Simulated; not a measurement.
Program: an electronic-structure code.

input.yaml

```yaml
accuracy: low
crystal:
  lattice:
    - [8.717128, 0.0, 0.0]
    - [0.0, 8.717128, 0.0]
    - [0.0, 0.0, 8.717128]
  atoms:
    - { symbol: C, position: [0.34398456, 0.8798867, 0.69288989] }
    - { symbol: C, position: [0.30344364, 1.00035886, 0.60320221] }
    - { symbol: H, position: [0.387117, 0.9056158, 0.81569277] }
    - { symbol: H, position: [0.34349543, 0.76281985, 0.65925043] }
    - { symbol: H, position: [0.30046006, 1.1191125, 0.64198472] }
    - { symbol: H, position: [0.26672694, 0.98804845, 0.48115339] }
    - { symbol: C, position: [-0.0215053, 0.42221096, 0.16144448] }
    - { symbol: C, position: [0.10715569, 0.33830675, 0.17166316] }
    - { symbol: H, position: [-0.09840176, 0.37568672, 0.05588287] }
    - { symbol: H, position: [-0.04865063, 0.53373941, 0.213289] }
    - { symbol: H, position: [0.12663337, 0.25145534, 0.08025902] }
    - { symbol: H, position: [0.20258899, 0.37315018, 0.23685904] }
    - { symbol: C, position: [0.01741196, 0.82948901, 0.85682197] }
    - { symbol: C, position: [0.01656242, 0.97384656, 0.9018936] }
    - { symbol: H, position: [0.1003534, 0.77722595, 0.77688414] }
    - { symbol: H, position: [-0.07258207, 0.7530012, 0.89343388] }
    - { symbol: H, position: [0.11296708, 1.05949245, 0.85982427] }
    - { symbol: H, position: [-0.09050323, 1.0148499, 0.94642378] }
    - { symbol: C, position: [0.72526796, 0.81461426, 0.13546813] }
    - { symbol: C, position: [0.64448166, 0.74788207, 0.01946346] }
    - { symbol: H, position: [0.80034076, 0.91432728, 0.11184227] }
    - { symbol: H, position: [0.69618004, 0.80323964, 0.25175398] }
    - { symbol: H, position: [0.64565332, 0.7939283, -0.0956649] }
    - { symbol: H, position: [0.56713956, 0.64376812, 0.04522459] }
    - { symbol: S, position: [0.50110663, 0.21488429, 0.38552263] }
    - { symbol: C, position: [0.5000945, 0.19474254, 0.20839791] }
    - { symbol: S, position: [0.49180829, 0.18610104, 0.03164583] }
    - { symbol: S, position: [0.30166025, 0.40496627, 0.79977719] }
    - { symbol: C, position: [0.16213079, 0.41667836, 0.68857005] }
    - { symbol: S, position: [0.02211785, 0.4336155, 0.57522041] }
    - { symbol: S, position: [0.67468484, 0.07579251, 0.70949369] }
    - { symbol: C, position: [0.79896282, 0.07875251, 0.58240162] }
    - { symbol: S, position: [0.93289456, 0.04387023, 0.45871014] }
    - { symbol: S, position: [0.12580778, 0.75370347, 0.27781299] }
    - { symbol: C, position: [0.2746503, 0.67277478, 0.3286044] }
    - { symbol: S, position: [0.42644024, 0.5905894, 0.3840272] }
    - { symbol: S, position: [0.66036186, 0.43499817, 0.77529344] }
    - { symbol: C, position: [0.70530867, 0.58961704, 0.68676107] }
    - { symbol: S, position: [0.77254091, 0.73595274, 0.60703839] }
basis:
  ecutwfc: 420.0
kpoints:
  mp_grid: { grid: [1, 1, 1] }
hamiltonian:
  xc: pbe
  dispersion: d3bj
scf:
  occupations: { method: fermi_dirac, width: 0.05 }
  lower_state_search: "off"
  max_iter: 67
md:
  timestep: 0.5
  n_steps: 25
  ensemble: nvt_langevin
  initial_velocities: maxwell_boltzmann
  seed: 691306
  friction: 0.02
```

Launched with:

```bash
$ dft run input.yaml --threads 1 --pin off --max-ram 3072MiB --backend cpu --events-out ev --progress --plain --runs-dir out
```

Q: What happens when this is run?

A: The program refused the input.

```
Error: invalid value for `md.temperature`: is required — the nvt_* ensembles, npt_langevin and the maxwell_boltzmann velocity draw need a target temperature in K
```

Run time: the PBE-D3(BJ) dynamics run behind this (39 atoms in its input) lasted 0.02 s of wall time on one thread of Arm Neoverse V1. The host was shared, and the program was a development build.
